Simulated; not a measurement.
Reaction (cleavage of the B–Si bond): `CO[SiH2][BH][AlH2]` + H–F → `F[BH][AlH2]` + `CO[SiH3]`

Isolated molecules relaxed with PBE0-D4/def2-TZVP; ΔE leaves out vibrations. CCSD(T)/CBS adds triple-zeta CCSD(T) − MP2 to the extrapolated MP2 energy (def2 sets, frozen cores). This one scheme is used for every species. Functionals use def2-TZVPP. B3LYP here is the variant with VWN-RPA as its local correlation; programs differ in this. One conformer a species, not always the lowest.

`CO[SiH2][BH][AlH2]`:

Z-matrix (Å, degrees):
```
C
O 1 1.407
H 1 1.097 2 111.7
H 1 1.091 2 108.3 3 119.4
H 1 1.097 2 111.4 3 -121.4
Si 2 1.649 1 122.3 3 55.6
B 6 1.998 2 117.8 1 -57.0
H 6 1.487 2 104.7 1 177.3
H 6 1.503 2 110.3 1 61.2
Al 7 2.109 6 123.3 2 -166.9
H 7 1.203 6 118.4 2 16.0
H 10 1.592 7 121.3 6 -86.2
H 10 1.593 7 120.0 6 93.5
```

H–F:

Cartesian coordinates in Å:
```
F -0.079 -0.096 -0.443
H 0.079 0.096 0.443
```

`F[BH][AlH2]`:

Cartesian coordinates in Å:
```
F -0.145 0.045 2.122
B 0.362 -0.412 0.981
Al -0.316 0.362 -0.919
H 1.205 -1.267 1.122
H 0.415 1.598 -1.607
H -1.521 -0.326 -1.699
```

`CO[SiH3]`:

Z-matrix (Å, degrees):
```
C
O 1 1.408
H 1 1.091 2 108.3
H 1 1.096 2 111.5 3 119.2
H 1 1.096 2 111.5 3 -119.2
Si 2 1.642 1 122.4 3 -179.7
H 6 1.481 2 106.5 1 179.8
H 6 1.490 2 110.9 1 59.7
H 6 1.490 2 110.9 1 -60.1
```

```tsv
level	ΔE (kcal/mol)	difference from CCSD(T)/CBS
PBE-D4	-30.3	1.7
r2SCAN-D4	-32.6	-0.6
PBE0-D4	-30.7	1.3
B3LYP-D4	-34.4	-2.4
ωB97X-V	-34.3	-2.3
ωB97M-V	-34.6	-2.6
B2PLYP	-36.0	-4.0
PBE	-31.7	0.3
r2SCAN	-33.0	-1.0
PBE0	-32.0	0.0
B3LYP	-36.6	-4.6
HF/def2-TZVPP	-39.9	-7.9
MP2/def2-TZVPP	-33.9	-1.9
SCS-MP2/def2-TZVPP	-35.6	-3.6
CCSD/def2-TZVPP	-33.8	-1.8
CCSD(T)/def2-TZVPP	-33.1	-1.1
HF/def2-QZVPP	-40.1	-8.1
MP2/def2-QZVPP	-33.3	-1.3
SCS-MP2/def2-QZVPP	-35.0	-3.0
HF/CBS(def2)	-40.1	-8.1
MP2/CBS(def2)	-32.8	-0.8
CCSD/CBS(def2)	-32.6	-0.6
CCSD(T)/CBS	-32.0	0
```

Largest T1 diagnostic among the species: 0.014.

In def2-TZVPP, CCSD(T) changes the Hartree–Fock value by +6.8 kcal/mol (the triples alone add +0.6 kcal/mol) and MP2 changes it by +6.0 kcal/mol. The D4 term adds +2.2 kcal/mol with B3LYP and +1.3 kcal/mol with PBE0; it sums over pairs of atoms, weighted by their polarisabilities, and B3LYP, whose exchange is more repulsive, gets the larger term.

CCSD(T)/CBS has its own doubt, a few kJ/mol and more with outer-core shells, so smaller differences from it don't rank the levels.

Wall-clock times of runs on species here (2 to 13 atoms): CCSD(T)/def2-QZVPP single point, 0.75 s on 2 threads; PBE0-D4/def2-TZVPP single point (4 runs), 0.15 to 3.7 s each on 2 to 4 threads; r2SCAN-D4/def2-TZVPP single point (4 runs), 0.5 to 6 s each on 2 to 4 threads; wB97M-V/def2-TZVPP single point (4 runs), 0.55 to 15 s each on 2 to 4 threads; MP2/def2-QZVPP single point (3 runs), 6 to 29 s each on 2 to 4 threads; PBE0-D4/def2-TZVP vibrational analysis (3 runs), 1.2 to 80 s each on 2 threads. The processor was Arm Neoverse V1 (where recorded). Some hosts were shared, and the program was a development build.
